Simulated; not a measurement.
The numbers below are computed, except where a source is named.
Si4+, configuration [Ne]. Code: a radial shooting solver on a logarithmic mesh with Libxc functionals. Model: non-relativistic Kohn-Sham, OLYP, spin-polarised, spherical densities, point nucleus.

X-ray form factor f0, the Fourier transform of the density (f0(0) = 10):

sin(theta)/lambda (1/angstrom),f0 (electrons)
0.05,9.946
0.1,9.789
0.15,9.534
0.2,9.194
0.25,8.784
0.3,8.320
0.4,7.299
0.5,6.254
0.6,5.278
0.8,3.707
1,2.681
1.25,1.963
1.5,1.599
2,1.261

Run time: the calculation behind this needed 0.07 s of wall time on one thread of Arm Neoverse V2. The host was shared with other jobs, which can slow a run.
